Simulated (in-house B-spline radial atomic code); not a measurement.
Whole-atom quantities along the 106-electron series, configuration [Rn] 5f14 6d5 7s1. Breit and QED terms are first order and not part of the total energy; the density at the nucleus is averaged over the nuclear charge. Computed with a B-spline radial code for spherical atoms: Dirac-Hartree-Fock, average of the configuration, finite nuclei.

For ions that NIST doesn't list, the configuration is carried over from the isoelectronic series.

```
  ion    Z  E/Z² (Eh)  Σ<r²> (bohr²)  n(0)/Z³ (bohr⁻³)  Lamb diamagnetic shielding (ppm)  repulsion over attraction  Breit energy (eV)  vacuum polarisation (eV)  Dirac less non-relativistic energy (Eh)
 Hs2+  108    -3.6726         61.836            16.371                           19136.3                      0.127            1817.41                   -605.94                                 -5283.55
 Mt3+  109     -3.697         55.678             17.26                           19517.4                    0.12574            1884.43                   -646.72                                 -5541.49
 Ds4+  110    -3.7217         50.908             18.26                           19908.7                    0.12443             1953.8                   -690.75                                 -5811.63
 Rg5+  111    -3.7468         47.019            19.422                           20311.7                    0.12308            2025.68                    -738.6                                 -6095.02
 Cn6+  112          ?              ?                 ?                                 ?                          ?                  ?                         ?                                        ?
 Fl8+  114          ?              ?                 ?                                 ?                          ?                  ?                         ?                                        ?
 Mc9+  115    -3.8508         36.267            24.845                             22041                    0.11736            2339.47                   -968.33                                 -7364.53
Lv10+  116    -3.8778         34.306             26.44                           22506.7                    0.11587            2425.14                   -1037.1                                  -7719.5
Ts11+  117          ?              ?                 ?                                 ?                          ?                  ?                         ?                                        ?
Og12+  118    -3.9333         30.925            30.138                           23487.7                     0.1128            2606.42                  -1192.36                                  -8481.8
```

**Question.** Fill in the row of Cn6+.

**Answer.** E/Z² (Eh): -3.7723; Σ<r²> (bohr²): 43.745; n(0)/Z³ (bohr⁻³): 20.614; Lamb diamagnetic shielding (ppm): 20725; repulsion over attraction: 0.12169; Breit energy (eV): 2100.02; vacuum polarisation (eV): -789.71; Dirac less non-relativistic energy (Eh): -6390.94.

**Question.** Fill in the row of Fl8+.

**Answer.** E/Z² (Eh): -3.8242; Σ<r²> (bohr²): 38.456; n(0)/Z³ (bohr⁻³): 23.29; Lamb diamagnetic shielding (ppm): 21588.4; repulsion over attraction: 0.11884; Breit energy (eV): 2256.75; vacuum polarisation (eV): -904.03; Dirac less non-relativistic energy (Eh): -7024.7.

**Question.** Fill in the row of Ts11+.

**Answer.** E/Z² (Eh): -3.9053; Σ<r²> (bohr²): 32.535; n(0)/Z³ (bohr⁻³): 28.218; Lamb diamagnetic shielding (ppm): 22988.9; repulsion over attraction: 0.11435; Breit energy (eV): 2514.09; vacuum polarisation (eV): -1111.74; Dirac less non-relativistic energy (Eh): -8091.8.

**Question.** With what power of Z does the column «Dirac less non-relativistic energy (Eh)» change over this range?

**Answer.** A fit of the logarithm of its size against log Z from Z = 108 to 118 has slope 5.34. An unscreened hydrogenic electron would give 4 at low Z; screening makes the apparent power larger near the neutral end, and relativity raises it again at high Z.

Timing: 20 timed runs behind this took 0.11 to 2.2 s of wall time each (median 0.91 s), on one thread (processor not recorded).
